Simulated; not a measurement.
Reactions of C$_{2}$H$_{6}$AlF, SMILES `C[CH](F)[AlH2]`.

Computed with an electronic-structure code on PBE0-D4/def2-TZVP structures; ΔE is electronic, products minus reactants. CCSD(T)/CBS is the MP2 limit (def2-TZVPP, def2-QZVPP) plus CCSD(T) − MP2 in def2-TZVPP, frozen cores. This one scheme is used for every species. Functionals use def2-TZVPP. B3LYP here is the variant with VWN-RPA as its local correlation; programs differ in this. Elements past krypton have def2 core potentials. For Br, In outer-core shells are correlated without core-valence functions, which leaves a few kJ/mol of doubt a bond. Scalar relativity is left out up to krypton. One conformer a species, not always the lowest.

```csv
reaction,CCSD(T)/CBS(def2) (kcal/mol)
`C[CH](F)[AlH2]` + `N=C(N)O` → `N/C(O)=[N]\[AlH2]` + `CCF`,?
`C[CH](F)[AlH2]` → `[CH3][AlH][CH2]F`,-9.2
`C[CH](F)[AlH2]` + HCl → `CC(F)Cl` + `[AlH3]`,3.9
`C[CH](F)[AlH2]` + `BBO` → `BB[O][AlH2]` + `CCF`,-41.7
`C[CH](F)[AlH2]` + ethylmethylamine → `CC[N](C)[AlH2]` + `CCF`,-30.8
`C[CH](F)[AlH2]` + `OB(O)Br` → `COB(O)Br` + `F[CH2][AlH2]`,?
`C[CH](F)[AlH2]` + H₂ → `C[CH2][AlH2]` + H–F,-28.4
`C[CH](F)[AlH2]` + `[Cl][InH2]` → `[AlH2][InH][Cl]` + `CCF`,-21.4
`C[CH](F)[AlH2]` + NH₃ → `CC(N)F` + `[AlH3]`,-1.0
`C[CH](F)[AlH2]` + SiH₄ → `F[CH]([AlH2])[SiH3]` + CH₄,?
```

Question: Fill in the missing values. (Best estimate.)

Answer: the program gave: `C[CH](F)[AlH2]` + `N=C(N)O` → `N/C(O)=[N]\[AlH2]` + `CCF`: -34.8 kcal/mol; `C[CH](F)[AlH2]` + `OB(O)Br` → `COB(O)Br` + `F[CH2][AlH2]`: +14.1 kcal/mol; `C[CH](F)[AlH2]` + SiH₄ → `F[CH]([AlH2])[SiH3]` + CH₄: -8.1 kcal/mol.

Largest T1 diagnostic: 0.014, for `BB[O][AlH2]`.

Wall-clock times of runs on species here (2 to 15 atoms): PBE0-D4/def2-TZVPP single point (25 runs), 0.05 to 4.5 s each; PBE0-D4/def2-TZVP relaxation (25 runs), 0.15 to 98 s each; MP2/def2-QZVPP single point (17 runs), 6 to 29 s each; PBE0-D4/def2-TZVP vibrational analysis (24 runs), 0.15 s to 3 min each. They ran on 2 to 4 threads of various AMD EPYC, Arm Neoverse and Intel Xeon processors (where recorded). Some hosts were shared, so the times are rough. The program was a development build.
